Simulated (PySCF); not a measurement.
C$_{2}$H$_{6}$N (SMILES C[CH]N), doublet, geometry from GFN2-xTB; MP2/STO-3G in PySCF.

This input is right and runs as meant.

Here is a job for PySCF.
```python
from pyscf import gto, scf, mp

mol = gto.Mole()
mol.atom = '''
C 
C  1 1.484209
N  2 1.400889 1 118.144121
H  1 1.098870 2 112.637548 3 73.954793
H  1 1.088462 4 107.480840 2 -121.392664
H  1 1.090845 5 108.689547 4 115.804110
H  2 1.077445 3 114.628887 1 148.327191
H  3 1.010742 2 113.938629 7 -43.918635
H  3 1.011897 8 112.071504 2 130.171215
'''
mol.basis = 'sto-3g'
mol.spin = 1
mol.verbose = 4
mol.build()

mf = scf.UHF(mol)
mf.kernel()

pt = mp.MP2(mf)
pt.kernel()
print('E(MP2) = %.10f' % pt.e_tot)
```

It converges to -132.11477 Eh.

Edit:
```diff
 mf = scf.UHF(mol)
-mf.kernel()
+mf.kernel
+print('E =', mf.e_tot)
```

Problem. What happens when this is run?

Solution. mf.kernel was named but not called. The script prints E = 0, as no SCF has run by then; the correlated step runs the SCF itself and ends at -132.11477 Eh, so the printed SCF energy alone is wrong.

Edit:
```diff
 mol.basis = 'sto-3g'
-mol.spin = 1
+mol.spin = 3
 mol.build()
```

Problem. What happens when this is run?

Solution. The spin was typed as 3, another state of the same parity. The run ends without an error, but with the wrong result: -131.62359 Eh against -132.11477 Eh for the correct input (308.2 kcal/mol). Signs: electrons (alpha, beta) 14, 11 in place of 13, 12; <S^2> 3.77 in place of 0.76; MP2 correlation energy -0.1189 Eh in place of -0.1334 Eh.

Edit:
```diff
-mf = scf.UHF(mol)
+mf = scf.RHF(mol)
 mf.kernel()
```

Problem. Predict the outcome of the edited job.

Solution. A restricted method was typed for an open shell. The run ends without an error, but with the result of another method (restricted open-shell): -132.11272 Eh against -132.11477 Eh for the correct input (1.29 kcal/mol). Signs: <S^2> 0.75 in place of 0.76; MP2 correlation energy -0.1340 Eh in place of -0.1334 Eh.

Edit:
```diff
-pt = mp.MP2(mf)
+pt = mp.MP2(mf, frozen=6)
 pt.kernel()
```

Problem. What does the program do after this edit?

Solution. frozen counts orbitals, not electrons: 6 is the number of core electrons, so valence orbitals are frozen along with the three 1s cores. The run ends without an error, but with the wrong result: -132.05307 Eh against -132.11477 Eh for the correct input (38.72 kcal/mol). Signs: MP2 correlation energy -0.0716 Eh in place of -0.1334 Eh.
